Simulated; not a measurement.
Reactions of H8OSi2Sn, SMILES `O[SiH2][SiH2][SnH3]`.

Gas-phase electronic energies from the program, PBE0-D4/def2-TZVP geometries. CCSD(T)/CBS adds triple-zeta CCSD(T) − MP2 to the extrapolated MP2 energy (def2 sets, frozen cores). This one scheme is used for every species, atoms too. Functionals use def2-TZVPP. Open shells (•) are unrestricted, without spin–orbit coupling. Spin–orbit coupling would lower the free atoms: a little for O, Si; strongly for Sn. def2 core potentials past Kr. Bonds to Br, Ge, Sn are less sure, by a few kJ/mol each and by 10 to 20 or more in all where they break to atoms, as the def2 sets lack core-valence functions. Scalar relativity is left out up to krypton. One conformer a species, not always the lowest.

```
                                                                     reaction  B2PLYP (kJ/mol)  ωB97M-V (kJ/mol)  r2SCAN-D4 (kJ/mol)  CCSD(T)/CBS(def2) (kJ/mol)
                              `O[SiH2][SiH2][SnH3]` → 8 H• + O• + 2 Si• + Sn•             3394              3456                3454                        3486
        `O[SiH2][SiH2][SnH3]` + `N[SiH3]` → `O[SiH2]N[SiH3]` + `[SiH3][SnH3]`              -81               -81                 -71                         -76
                     `O[SiH2][SiH2][SnH3]` + HCl → `Cl[SiH2][SnH3]` + silanol              -91               -90                 -81                         -83
`O[SiH2][SiH2][SnH3]` + `[NH2][GeH3]` → `[NH2][GeH2][SiH2]O` + `[SiH3][SnH3]`              -14               -16                 -12                         -11
                 `O[SiH2][SiH2][SnH3]` + CH₃OH → `CO[SiH2][SiH2]O` + `[SnH4]`              -50               -46                 -40                         -37
                   `O[SiH2][SiH2][SnH3]` + HBr → `O[SiH2][SiH2]Br` + `[SnH4]`              -61               -62                 -57                         -54
                         `O[SiH2][SiH2][SnH3]` → `O[SiH2][SiH2]`• + `[SnH3]`•              269               284                 265                         298
                      `O[SiH2][SiH2][SnH3]` + NH₃ → `N[SiH2][SnH3]` + silanol              -39               -37                 -26                         -30
```

Largest T1 diagnostic: 0.015, for `[SnH3]`•.

Wall times of runs on species here (2 to 13 atoms): PBE0-D4/def2-TZVPP single point (18 runs), 0.2 to 4.6 s each on 2 to 4 threads, plus one NVIDIA H100 GPU for one of the runs; B97M-V/def2-TZVPP single point (15 runs), 0.7 to 15 s each on 2 to 4 threads; PBE0-D4/def2-TZVP relaxation (18 runs), 0.65 to 74 s each on 2 to 4 threads, plus one NVIDIA H100 GPU for one of the runs; PBE0-D4/def2-TZVP vibrational analysis (15 runs), 1.5 s to 3.2 min each on 2 to 4 threads. They ran on various AMD EPYC, Arm Neoverse and Intel Xeon processors (where recorded). Some hosts and some GPUs were shared, and the program was a development build.
